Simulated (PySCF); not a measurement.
CF$_{3}$, charge +1, singlet, at a GFN2-xTB geometry (a state made from the parent by changing its charge), with bond 1-2 at 1.5 times its length; HF/6-31G* run with PySCF.

Input for PySCF:
```python
from pyscf import gto, scf

mol = gto.M(
    atom='''
F    -0.913196    1.614989    0.046305
C    -0.000000    0.000000    0.000000
F    -0.628327   -1.064923   -0.043900
F     1.237124   -0.011736    0.013030
''',
    basis='6-31g*',
    charge=1,
    spin=0,
    verbose=4,
)

mf = scf.RHF(mol)
mf.kernel()
mo_i, mo_e, stable_i, stable_e = mf.stability(internal=True, external=True, return_status=True, nroots=6, tol=1e-6)
print('internally stable:', stable_i, ' externally stable:', stable_e)
if not stable_e:
    umf = mf.to_uhf() if not hasattr(mf, 'xc') else mf.to_uks()
    umf.scf_summary = {}
    umf.kernel(umf.make_rdm1(mo_e, umf.mo_occ))
mf.analyze()
```

Question: What does PySCF print? Leave out banner, timings and long lists.

Answer: 
```
PySCF version 2.14.0

[INPUT] verbose = 4
[INPUT] num. atoms = 4
[INPUT] num. electrons = 32
[INPUT] charge = 1
[INPUT] spin (= nelec alpha-beta = 2S) = 0
[INPUT] symmetry False subgroup None
[INPUT] Mole.unit = angstrom
[INPUT] Symbol           X                Y                Z      unit          X                Y                Z       unit  Magmom
[...]
nuclear repulsion = 113.382912880012
number of shells = 24
number of NR pGTOs = 108
number of NR cGTOs = 56
basis = 6-31g*
ecp = {}

******** <class 'pyscf.scf.hf.RHF'> ********
method = RHF
initial guess = minao
damping factor = 0
level_shift factor = 0
DIIS = <class 'pyscf.scf.diis.CDIIS'>
diis_start_cycle = 1
diis_space = 8
diis_damp = 0
SCF conv_tol = 1e-09
SCF conv_tol_grad = None
SCF max_cycles = 50
direct_scf = True
direct_scf_tol = 1e-13
Set gradient conv threshold to 3.16228e-05
Initial guess from minao.
init E= -336.332183120654
cycle= 1 E= -335.239906981205  delta_E= 1.09  |g|= 1.16  |ddm|= 1.88
cycle= 2 E= -335.243551533363  delta_E= -0.00364  |g|=  1.4  |ddm|= 1.62
cycle= 3 E= -335.606355117047  delta_E= -0.363  |g|= 0.141  |ddm|= 0.862
cycle= 4 E= -335.614957770363  delta_E= -0.0086  |g|= 0.0956  |ddm|= 0.17
cycle= 5 E= -335.617785519191  delta_E= -0.00283  |g|= 0.0428  |ddm|= 0.0802
cycle= 6 E= -335.618755706282  delta_E= -0.00097  |g|= 0.0186  |ddm|= 0.0668
cycle= 7 E= -335.618880579249  delta_E= -0.000125  |g|= 0.00328  |ddm|= 0.027
cycle= 8 E= -335.61888407318  delta_E= -3.49e-06  |g|= 0.000474  |ddm|= 0.00413
cycle= 9 E= -335.618884221369  delta_E= -1.48e-07  |g|= 0.00011  |ddm|= 0.000807
cycle= 10 E= -335.618884229057  delta_E= -7.69e-09  |g|= 2.18e-05  |ddm|= 0.000181
cycle= 11 E= -335.618884229376  delta_E= -3.19e-10  |g|= 7.41e-06  |ddm|= 3.24e-05
Extra cycle  E= -335.618884229397  delta_E= -2.03e-11  |g|= 4.11e-06  |ddm|= 7.24e-06
converged SCF energy = -335.618884229397
rhf_internal: lowest eigs of H = [0.60835221 0.62297148 1.25256776 1.40543145 1.61726332 1.69200312]
<class 'pyscf.scf.hf.RHF'> wavefunction is stable in the internal stability analysis
rhf_real2complex: lowest eigs of H = [0.10017762 0.1031788  0.26833232 0.2878681  0.38937762 0.42712852]
<class 'pyscf.scf.hf.RHF'> wavefunction is stable in the real -> complex stability analysis
rhf_external: lowest eigs of H = [-0.17694488  0.02908414  0.03581165  0.24829749  0.27317327  0.31997364]
<class 'pyscf.scf.hf.RHF'> wavefunction has an RHF/RKS -> UHF/UKS instability
internally stable: True  externally stable: False

******** <class 'pyscf.scf.uhf.UHF'> ********
method = UHF
initial guess = minao
damping factor = 0
level_shift factor = 0
DIIS = <class 'pyscf.scf.diis.CDIIS'>
diis_start_cycle = 1
diis_space = 8
diis_damp = 0
SCF conv_tol = 1e-09
SCF conv_tol_grad = None
SCF max_cycles = 50
direct_scf = True
direct_scf_tol = 1e-13
number electrons alpha = 16  beta = 16
Set gradient conv threshold to 3.16228e-05
init E= -335.399702722665
cycle= 1 E= -335.617525593286  delta_E= -0.218  |g|= 0.227  |ddm|= 0.654
cycle= 2 E= -335.646772436697  delta_E= -0.0292  |g|= 0.0823  |ddm|= 0.223
cycle= 3 E= -335.65303618491  delta_E= -0.00626  |g|= 0.0489  |ddm|= 0.0906
cycle= 4 E= -335.655391726669  delta_E= -0.00236  |g|= 0.0133  |ddm|= 0.0757
cycle= 5 E= -335.655582816077  delta_E= -0.000191  |g|= 0.00666  |ddm|= 0.0187
cycle= 6 E= -335.65563176398  delta_E= -4.89e-05  |g|= 0.00218  |ddm|= 0.00892
cycle= 7 E= -335.655640825767  delta_E= -9.06e-06  |g|= 0.00088  |ddm|= 0.00437
cycle= 8 E= -335.655642688802  delta_E= -1.86e-06  |g|= 0.000323  |ddm|= 0.00241
cycle= 9 E= -335.655642885983  delta_E= -1.97e-07  |g|= 9.81e-05  |ddm|= 0.000735
cycle= 10 E= -335.655642906917  delta_E= -2.09e-08  |g|= 1.85e-05  |ddm|= 0.000288
cycle= 11 E= -335.655642907354  delta_E= -4.37e-10  |g|= 5.36e-06  |ddm|= 3.53e-05
Extra cycle  E= -335.655642907379  delta_E= -2.55e-11  |g|= 2.76e-06  |ddm|= 5.43e-06
converged SCF energy = -335.655642907379  <S^2> = 0.65556606  2S+1 = 1.9032247
**** SCF Summaries ****
Total Energy =                        -335.618884229396542
Nuclear Repulsion Energy =             113.382912880012043
One-electron Energy =                 -681.759830173091927
Two-electron Energy =                  232.758033063683314
Two-electron Coulomb Energy =          267.528935109924817
DFT Exchange-Correlation Energy =      -34.770902046241503
**** MO energy ****
[...]
 ** Mulliken pop on meta-lowdin orthogonal AOs  **
 ** Mulliken pop  **
 ** Mulliken atomic charges  **
charge of    0F =     -0.03268
charge of    1C =      1.08765
charge of    2F =     -0.02748
charge of    3F =     -0.02748

WARN: System has nonzero charge 1; the dipole moment is origin-dependent.
Location of origin: [0. 0. 0.]

Dipole moment(X, Y, Z, Debye):  0.26206, -0.46346, -0.01329
```
